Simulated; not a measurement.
Reactions of `O=C(O)c1ccccc1`.

Isolated molecules relaxed with PBE0-D4/def2-TZVP; ΔE leaves out vibrations. CCSD(T)/CBS adds triple-zeta CCSD(T) − MP2 to the extrapolated MP2 energy (def2 sets, frozen cores). This one scheme is used for every species, atoms too. For atomizations the MP2-based limit and the directly extrapolated one differ by several kJ/mol either way, and by 10 to 25 for some Ge, Se and Sn compounds, so smaller differences from it don't rank the levels. DFT in def2-TZVPP. No spin–orbit coupling; open shells (•) take unrestricted orbitals. Spin–orbit coupling would lower the free atoms: a little for C, O. Bonds to Se are less sure, by a few kJ/mol each and by 10 to 20 or more in all where they break to atoms, as the def2 sets lack core-valence functions. Scalar relativity is left out up to krypton. One conformer a species, not always the lowest.

| reaction | revPBE-D4 (kcal/mol) | PBE0-D4 (kcal/mol) | CCSD(T)/CBS(def2) (kcal/mol) |
| --- | --- | --- | --- |
| `O=C(O)c1ccccc1` → 7 C• + 6 H• + 2 O• | 1780.3 | 1784.6 | 1750.5 |
| `O=C(O)c1ccccc1` + HCl → `O=C(Cl)c1ccccc1` + H₂O | 7.3 | 10.4 | 9.3 |
| `O=C(O)c1ccccc1` + CH₃OH → anisole + `O=CO` | 9.6 | 10.9 | 12.2 |
| `O=C(O)c1ccccc1` + H₂Se → `O=C(O)[SeH]` + benzene | 3.7 | 5.9 | 6.3 |
| `O=C(O)c1ccccc1` + H–F → `Fc1ccccc1` + `O=CO` | 15.9 | 16.2 | 18.8 |
| `O=C(O)c1ccccc1` + `CC=N` → `C/C=N/C(=O)O` + benzene | 1.9 | 1.5 | 2.6 |
| `O=C(O)c1ccccc1` + H₂ → `O=Cc1ccccc1` + H₂O | 4.0 | 2.9 | 0.3 |

Largest T1 diagnostic: 0.016, for `O=CO`.

Wall times of runs on species here (2 to 16 atoms): revPBE-D4/def2-TZVPP single point (16 runs), 0.1 to 9.5 s each on 2 to 4 threads, plus one NVIDIA H100 GPU for 4 of the runs; PBE0-D4/def2-TZVP vibrational analysis (14 runs), 0.15 s to 4.7 min each on 2 to 4 threads, plus one NVIDIA H100 GPU for 3 of the runs. They ran on various AMD EPYC, Arm Neoverse and Intel Xeon processors (where recorded). Some hosts and some GPUs were shared, so the times are rough. The program was a development build.
